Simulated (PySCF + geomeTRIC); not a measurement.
These are TPSSh-D3(BJ)/def2-TZVP (PySCF + geomeTRIC) values and carry that method's errors. fastk is a local helper that only speeds up exchange builds. No frequencies were computed at this level; a stability line speaks of the orbitals, not of the geometry.

```python
import json, numpy as np
from pyscf import gto, dft
from fastk import lowrank_exchange
atoms = """
B     -0.766531     0.031089     0.093961
C      0.751812    -0.142873     0.081557
O      1.673539    -0.633834     0.670404
H     -1.213549     0.999052     0.564864
H     -1.417768    -0.702901    -0.534887
H      0.972497     0.449467    -0.875900
"""
def scf(charge, spin, dm0=None):
    mol = gto.M(atom=atoms, basis='def2-tzvp', ecp={}, charge=charge, spin=spin, verbose=3, max_memory=3780)
    mf = dft.KS(mol, xc='tpssh').density_fit(auxbasis="def2-universal-jkfit")
    mf.disp = 'd3bj'
    mf.grids.level = 3
    mf.conv_tol = 1e-8
    mf.max_cycle = 60
    mf.kernel(dm0)
    if not mf.converged:
        mf = mf.newton().run(mf.mo_coeff, mf.mo_occ).undo_soscf()
    return mf
mf = scf(0, 0)
from pyscf.geomopt.geometric_solver import kernel as optimize
path = []
done, mol = optimize(mf, maxsteps=80, assert_convergence=False, callback=lambda env: path.append((env["energy"], bool(env["g_scanner"].converged))))
res = dict(converged=bool(done and path[-1][1]), energy=path[-1][0], path=[e for e, c in path], xyz=mol.atom_coords(unit="Angstrom").tolist(), nao=mol.nao)
json.dump(res, open("result.json", "w"))
```

Output:

```
converged SCF energy = -139.989677974517
Geometry optimization cycle 1
converged SCF energy = -139.989677974286
cycle 1: E = -139.989677974  dE = -139.99  norm(grad) = 0.0242717
Geometry optimization cycle 2
converged SCF energy = -139.990545568092
cycle 2: E = -139.990545568  dE = -0.000867594  norm(grad) = 0.00418951
Geometry optimization cycle 3
converged SCF energy = -139.990553990982
cycle 3: E = -139.990553991  dE = -8.42289e-06  norm(grad) = 0.00455876
Geometry optimization cycle 4
converged SCF energy = -139.990609286364
cycle 4: E = -139.990609286  dE = -5.52954e-05  norm(grad) = 0.00173536
Geometry optimization cycle 5
converged SCF energy = -139.990616353922
cycle 5: E = -139.990616354  dE = -7.06756e-06  norm(grad) = 0.00180373
Geometry optimization cycle 6
converged SCF energy = -139.99064975878
cycle 6: E = -139.990649759  dE = -3.34049e-05  norm(grad) = 0.00300993
Geometry optimization cycle 7
converged SCF energy = -139.990677136633
cycle 7: E = -139.990677137  dE = -2.73779e-05  norm(grad) = 0.00347976
Geometry optimization cycle 8
converged SCF energy = -139.990720979156
cycle 8: E = -139.990720979  dE = -4.38425e-05  norm(grad) = 0.00458341
Geometry optimization cycle 9
converged SCF energy = -139.990765307501
cycle 9: E = -139.990765308  dE = -4.43283e-05  norm(grad) = 0.00417944
Geometry optimization cycle 10
converged SCF energy = -139.990957904962
cycle 10: E = -139.990957905  dE = -0.000192597  norm(grad) = 0.00560179
Geometry optimization cycle 11
converged SCF energy = -139.991100302039
cycle 11: E = -139.991100302  dE = -0.000142397  norm(grad) = 0.00750184
Geometry optimization cycle 12
converged SCF energy = -139.991292852662
cycle 12: E = -139.991292853  dE = -0.000192551  norm(grad) = 0.00946806
Geometry optimization cycle 13
converged SCF energy = -139.991472476819
cycle 13: E = -139.991472477  dE = -0.000179624  norm(grad) = 0.00704407
Geometry optimization cycle 14
converged SCF energy = -139.992200814494
cycle 14: E = -139.992200814  dE = -0.000728338  norm(grad) = 0.00734718
Geometry optimization cycle 15
converged SCF energy = -139.99086742209
cycle 15: E = -139.990867422  dE = 0.00133339  norm(grad) = 0.0763607
Geometry optimization cycle 16
converged SCF energy = -139.994069124867
cycle 16: E = -139.994069125  dE = -0.0032017  norm(grad) = 0.021679
Geometry optimization cycle 17
converged SCF energy = -139.994972447492
cycle 17: E = -139.994972447  dE = -0.000903323  norm(grad) = 0.0105078
Geometry optimization cycle 18
converged SCF energy = -139.986617522593
cycle 18: E = -139.986617523  dE = 0.00835492  norm(grad) = 0.046121
Geometry optimization cycle 19
converged SCF energy = -139.995308356118
cycle 19: E = -139.995308356  dE = -0.00869083  norm(grad) = 0.0106032
Geometry optimization cycle 20
converged SCF energy = -139.99562981113
cycle 20: E = -139.995629811  dE = -0.000321455  norm(grad) = 0.00382862
Geometry optimization cycle 21
converged SCF energy = -139.99576158226
cycle 21: E = -139.995761582  dE = -0.000131771  norm(grad) = 0.00167246
Geometry optimization cycle 22
converged SCF energy = -139.995795858334
cycle 22: E = -139.995795858  dE = -3.42761e-05  norm(grad) = 0.00353466
Geometry optimization cycle 23
converged SCF energy = -139.995822093114
cycle 23: E = -139.995822093  dE = -2.62348e-05  norm(grad) = 0.00162149
Geometry optimization cycle 24
converged SCF energy = -139.995832845167
cycle 24: E = -139.995832845  dE = -1.07521e-05  norm(grad) = 0.000996876
Geometry optimization cycle 25
converged SCF energy = -139.995839632505
cycle 25: E = -139.995839633  dE = -6.78734e-06  norm(grad) = 0.000802713
Geometry optimization cycle 26
converged SCF energy = -139.995841136416
cycle 26: E = -139.995841136  dE = -1.50391e-06  norm(grad) = 0.000586257
Geometry optimization cycle 27
converged SCF energy = -139.995843448236
cycle 27: E = -139.995843448  dE = -2.31182e-06  norm(grad) = 0.000285692
Geometry optimization cycle 28
converged SCF energy = -139.995844526732
cycle 28: E = -139.995844527  dE = -1.0785e-06  norm(grad) = 0.00028415
Geometry optimization cycle 29
converged SCF energy = -139.995844662789
cycle 29: E = -139.995844663  dE = -1.36057e-07  norm(grad) = 0.000281973
Geometry optimization cycle 30
converged SCF energy = -139.995844543083
cycle 30: E = -139.995844543  dE = 1.19707e-07  norm(grad) = 0.000235455
<class 'geometric.internal.Distance'> : 5
<class 'geometric.internal.Angle'> : 4
<class 'geometric.internal.OutOfPlane'> : 2
<class 'geometric.internal.Dihedral'> : 4
<class 'geometric.internal.TranslationX'> : 1
<class 'geometric.internal.TranslationY'> : 1
<class 'geometric.internal.TranslationZ'> : 1
<class 'geometric.internal.RotationA'> : 1
<class 'geometric.internal.RotationB'> : 1
<class 'geometric.internal.RotationC'> : 1
Step    0 : Gradient = 9.909e-03/1.285e-02 (rms/max) Energy = -139.9896779743
Step    1 : Displace = 2.331e-02/3.263e-02 (rms/max) Trust = 1.000e-01 (=) Grad = 1.710e-03/2.560e-03 (rms/max) E (change) = -139.9905455681 (-8.676e-04) Quality = 0.899
Step    2 : Displace = 1.701e-02/3.045e-02 (rms/max) Trust = 1.414e-01 (+) Grad = 1.861e-03/2.506e-03 (rms/max) E (change) = -139.9905539910 (-8.423e-06) Quality = 0.074
Step    3 : Displace = 6.569e-03/1.021e-02 (rms/max) Trust = 8.504e-03 (-) Grad = 7.085e-04/1.419e-03 (rms/max) E (change) = -139.9906092864 (-5.530e-05) Quality = 1.040
Step    4 : Displace = 2.935e-03/4.576e-03 (rms/max) Trust = 1.203e-02 (+) Grad = 7.364e-04/1.515e-03 (rms/max) E (change) = -139.9906163539 (-7.068e-06) Quality = 1.398
Step    5 : Displace = 1.150e-02/1.973e-02 (rms/max) Trust = 1.701e-02 (+) Grad = 1.229e-03/2.209e-03 (rms/max) E (change) = -139.9906497588 (-3.340e-05) Quality = 2.078
Step    6 : Displace = 9.893e-03/1.598e-02 (rms/max) Trust = 2.405e-02 (+) Grad = 1.421e-03/2.774e-03 (rms/max) E (change) = -139.9906771366 (-2.738e-05) Quality = 0.894
Step    7 : Displace = 8.865e-03/1.617e-02 (rms/max) Trust = 3.401e-02 (+) Grad = 1.871e-03/3.798e-03 (rms/max) E (change) = -139.9907209792 (-4.384e-05) Quality = 2.019
Step    8 : Displace = 6.525e-03/9.416e-03 (rms/max) Trust = 4.810e-02 (+) Grad = 1.706e-03/3.596e-03 (rms/max) E (change) = -139.9907653075 (-4.433e-05) Quality = 1.479
Step    9 : Displace = 2.629e-02/4.221e-02 (rms/max) Trust = 6.803e-02 (+) Grad = 2.287e-03/4.170e-03 (rms/max) E (change) = -139.9909579050 (-1.926e-04) Quality = 2.043
Step   10 : Displace = 2.123e-02/3.063e-02 (rms/max) Trust = 9.621e-02 (+) Grad = 3.063e-03/6.237e-03 (rms/max) E (change) = -139.9911003020 (-1.424e-04) Quality = 0.952
Step   11 : Displace = 1.882e-02/3.216e-02 (rms/max) Trust = 1.361e-01 (+) Grad = 3.865e-03/7.814e-03 (rms/max) E (change) = -139.9912928527 (-1.926e-04) Quality = 2.046
Step   12 : Displace = 1.166e-02/1.502e-02 (rms/max) Trust = 1.924e-01 (+) Grad = 2.876e-03/6.100e-03 (rms/max) E (change) = -139.9914724768 (-1.796e-04) Quality = 1.560
Step   13 : Displace = 5.360e-02/7.378e-02 (rms/max) Trust = 2.721e-01 (+) Grad = 2.999e-03/4.538e-03 (rms/max) E (change) = -139.9922008145 (-7.283e-04) Quality = 1.907
Step   14 : Displace = 3.123e-01/5.156e-01 (rms/max) Trust = 3.000e-01 (+) Grad = 3.117e-02/6.178e-02 (rms/max) E (change) = -139.9908674221 (+1.333e-03) Quality = -0.375
Step   15 : Displace = 1.484e-01/2.495e-01 (rms/max) Trust = 1.500e-01 (-) Grad = 8.850e-03/1.597e-02 (rms/max) E (change) = -139.9940691249 (-3.202e-03) Quality = 0.763
Step   16 : Displace = 4.601e-02/8.248e-02 (rms/max) Trust = 2.121e-01 (+) Grad = 4.290e-03/6.730e-03 (rms/max) E (change) = -139.9949724475 (-9.033e-04) Quality = 1.502
Step   17 : Displace = 2.440e-01/4.546e-01 (rms/max) Trust = 3.000e-01 (+) Grad = 1.883e-02/2.763e-02 (rms/max) E (change) = -139.9866175226 (+8.355e-03) Quality = -5.766
Step   18 : Displace = 1.223e-01/2.217e-01 (rms/max) Trust = 1.220e-01 (x) Grad = 4.329e-03/7.829e-03 (rms/max) E (change) = -139.9953083561 (-3.359e-04) Quality = 0.299
Step   19 : Displace = 6.792e-02/1.250e-01 (rms/max) Trust = 1.220e-01 (=) Grad = 1.563e-03/2.582e-03 (rms/max) E (change) = -139.9956298111 (-3.215e-04) Quality = 0.451
Step   20 : Displace = 2.305e-02/4.278e-02 (rms/max) Trust = 1.220e-01 (=) Grad = 6.828e-04/1.150e-03 (rms/max) E (change) = -139.9957615823 (-1.318e-04) Quality = 1.431
Step   21 : Displace = 2.929e-02/5.301e-02 (rms/max) Trust = 1.725e-01 (+) Grad = 1.443e-03/2.669e-03 (rms/max) E (change) = -139.9957958583 (-3.428e-05) Quality = 0.580
Step   22 : Displace = 8.128e-03/1.405e-02 (rms/max) Trust = 1.725e-01 (=) Grad = 6.620e-04/1.256e-03 (rms/max) E (change) = -139.9958220931 (-2.623e-05) Quality = 1.079
Step   23 : Displace = 3.968e-03/5.030e-03 (rms/max) Trust = 2.440e-01 (+) Grad = 4.070e-04/7.394e-04 (rms/max) E (change) = -139.9958328452 (-1.075e-05) Quality = 1.419
Step   24 : Displace = 6.362e-03/1.009e-02 (rms/max) Trust = 3.000e-01 (+) Grad = 3.277e-04/5.623e-04 (rms/max) E (change) = -139.9958396325 (-6.787e-06) Quality = 1.085
Step   25 : Displace = 1.705e-03/3.002e-03 (rms/max) Trust = 3.000e-01 (=) Grad = 2.393e-04/3.758e-04 (rms/max) E (change) = -139.9958411364 (-1.504e-06) Quality = 1.526
Step   26 : Displace = 2.739e-03/4.874e-03 (rms/max) Trust = 3.000e-01 (=) Grad = 1.166e-04/1.566e-04 (rms/max) E (change) = -139.9958434482 (-2.312e-06) Quality = 1.226
Step   27 : Displace = 2.226e-03/3.154e-03 (rms/max) Trust = 3.000e-01 (=) Grad = 1.160e-04/2.152e-04 (rms/max) E (change) = -139.9958445267 (-1.078e-06) Quality = 0.850
Step   28 : Displace = 1.266e-03/1.851e-03 (rms/max) Trust = 3.000e-01 (=) Grad = 1.151e-04/2.056e-04 (rms/max) E (change) = -139.9958446628 (-1.361e-07) Quality = 0.255
Step   29 : Displace = 8.913e-04/1.226e-03 (rms/max) Trust = 3.000e-01 (=) Grad = 9.612e-05/1.553e-04 (rms/max) E (change) = -139.9958445431 (+1.197e-07) Quality = -0.338
Converged! =D
```

Cost: very roughly 6 core-minutes.
